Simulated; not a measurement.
Calculated with an electronic-structure code (gas phase, PBE0-D4/def2-TZVP geometries, no zero-point term in ΔE). CCSD(T)/CBS adds triple-zeta CCSD(T) − MP2 to the extrapolated MP2 energy (def2 sets, frozen cores). def2 core potentials past Kr. For Sn outer-core shells are correlated without core-valence functions, which leaves a few kJ/mol of doubt a bond. One conformer a species, not always the lowest.

`[SiH3][SiH2][O][SnH3]` + `C#C[SiH2]S` → `C#C[SiH2]S[SiH3]` + `[SiH3][O][SnH3]`  (cleavage of the Si–Si bond)

`[SiH3][SiH2][O][SnH3]`:

Cartesian coordinates in Å:
```
Si -2.123 0.203 1.438
Si 0.140 0.053 0.855
O 0.266 -0.068 -0.768
Sn 1.739 -0.228 -2.058
H -2.870 -1.005 0.991
H -2.755 1.401 0.820
H -2.257 0.315 2.919
H 0.756 -1.128 1.535
H 0.870 1.254 1.366
H 0.954 -0.292 -3.564
H 2.710 1.159 -1.864
H 2.570 -1.666 -1.672
```

`C#C[SiH2]S`:

```xyz
8

C    -2.292   -0.193   -0.528
C    -1.146    0.061   -0.254
Si    0.584    0.439    0.160
S     1.580   -1.446    0.263
H    -3.305   -0.419   -0.771
H     0.639    1.153    1.458
H     1.169    1.304   -0.894
H     2.771   -0.900    0.567
```

`C#C[SiH2]S[SiH3]`:

```xyz
11

C     0.426   -2.347    0.796
C    -0.378   -1.471    0.591
Si   -1.546   -0.114    0.258
S    -0.622    1.777    0.593
Si    1.124    1.464   -0.606
H     1.133   -3.124    0.980
H    -2.004   -0.237   -1.146
H    -2.694   -0.193    1.189
H     2.170    0.728    0.144
H     1.624    2.813   -0.968
H     0.767    0.705   -1.832
```

`[SiH3][O][SnH3]`:

```xyz
9

Si   -0.205   -1.619    0.096
O    -0.562   -0.069    0.441
Sn    0.142    1.698   -0.043
H    -0.306   -1.888   -1.369
H    -1.158   -2.505    0.812
H     1.184   -1.965    0.518
H    -0.871    2.777    0.790
H     0.016    1.828   -1.738
H     1.760    1.743    0.492
```

```
                species  MP2/def2-QZVPP energy (Eh)
`[SiH3][SiH2][O][SnH3]`                  -871.92598
           `C#C[SiH2]S`                  -765.22338
     `C#C[SiH2]S[SiH3]`                 -1055.49870
      `[SiH3][O][SnH3]`                  -581.68142
```

**Question.** Work out ΔE.

**Answer.** ΔE = (-1055.49870) + (-581.68142) − (-871.92598) − (-765.22338) = -0.03076 Eh = -0.84 eV. CCSD(T)/CBS gives -0.72 eV.

Largest T1 diagnostic among the species: 0.014.

The D4 term adds −0.06 eV with B3LYP and −0.03 eV with PBE0; it sums over pairs of atoms, weighted by their polarisabilities, and B3LYP, whose exchange is more repulsive, gets the larger term. From PBE to PBE0 (25 % exact exchange), in def2-TZVPP and without D4, ΔE moves by −0.06 eV.

B3LYP here is the variant with VWN-RPA as its local correlation; programs differ in this.

Wall-clock times of runs on species here (8 to 12 atoms): PBE0-D4/def2-TZVPP single point (4 runs), 2.7 to 4.2 s each on 2 to 4 threads; MP2/def2-QZVPP single point (4 runs), 16 to 29 s each on 2 to 4 threads; PBE0-D4/def2-TZVP relaxation (4 runs), 22 to 37 s each on 2 to 4 threads; CCSD(T)/def2-TZVPP single point (4 runs), 66 s to 5.3 min each on 2 to 4 threads; PBE0-D4/def2-TZVP vibrational analysis (2 runs), 1.7 to 2 min each on 2 threads. They ran on Arm Neoverse V1 or Arm Neoverse V2 (where recorded). Some hosts were shared with other jobs. The program was a development build.
